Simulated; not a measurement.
Trend from O2+ to Po2+: ionisation energy by Delta-SCF between NIST ground configurations, and size. Method: non-relativistic Kohn-Sham, PBE, spin-polarised, spherical densities, point nucleus; open shells are filled with parallel spins first (spin-orbit coupling, left out, can overturn this in heavy ions); computed with a radial shooting solver on a logarithmic mesh with Libxc functionals.

species      configuration  IE (eV)  NIST (eV)       kind  outermost  <r> outermost (bohr)  r at 0.001 e/bohr^3 (bohr)
O2+           [He] 2s2 2p2   55.497     54.936  semi-emp.         2s                  1.04                        2.56
S2+           [Ne] 3s2 3p2   34.944      34.86  semi-emp.         3p                  1.75                        3.38
Se2+     [Ar] 3d10 4s2 4p2   31.605      31.70       exp.         4p                  1.98                        3.58
Te2+     [Kr] 4d10 5s2 5p2   27.429      27.84       exp.         5p                  2.35                        3.96
Po2+              [Hg] 6p2   25.766         27  semi-emp.         6p                  2.54                        4.13

Reference values: NIST Atomic Spectra Database (exp. = measured, semi-emp. = semi-empirical, theory = theoretical value adopted there). Relativity is left out here, which matters for elements this heavy. Open shells are spherical and high-spin; term and fine-structure splittings are not resolved.

Time and hardware: 10 timed runs behind this took 0.06 to 0.22 s of wall time each (median 0.13 s), on one thread (processor not recorded).
